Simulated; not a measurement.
**CHF2Si−: structure from calculated spectroscopic constants**

These gas-phase data were calculated for one isomer of CHF2Si− at B3LYP-D3(BJ)/def2-SVPD (harmonic, unscaled wavenumbers; equilibrium rotational constants with average atomic masses):

* rotational constants: 11.75, 3.968, 2.967 GHz
* all wavenumbers above 1500 cm⁻¹: 3070

Candidates:

(1) `F/C=[Si-]/F`, a singlet
(2) `[CH-]=[Si](F)F`, a singlet
(3) `F/C=[Si-]\F`, a singlet

**Question.** Which structure fits? Where the bands don't settle it, estimate the moments of inertia from typical bond lengths.

**Answer.** Candidate (3). The rotational constants decide: (1) would give 23, 2.945, 2.611 GHz; (2) would give 8.693, 6.024, 3.558 GHz.

The same quantities for all candidates:

|  | rotational constants (GHz) | wavenumbers above 1500 cm⁻¹ | E above the lowest, B3LYP-D3(BJ)/def2-SVPD (kcal/mol) |
| --- | --- | --- | --- |
| (1) | 23, 2.945, 2.611 | 3082 | 7.1 |
| (2) | 8.693, 6.024, 3.558 | 3051 | 0.0 |
| (3) | 11.75, 3.968, 2.967 | 3070 | 6.3 |

Programs: an electronic-structure code.

Cost: 6 timed runs behind this (inputs of 5 atoms) took 14 to 52 s of wall time each (median 34 s), on one thread of Arm Neoverse V1. Launch command: `dft run input.yaml --threads 1 --pin off --max-ram 2610MiB --events-out events.jsonl --progress --plain --runs-dir runs`. The hosts were shared with other jobs. The program was a development build.
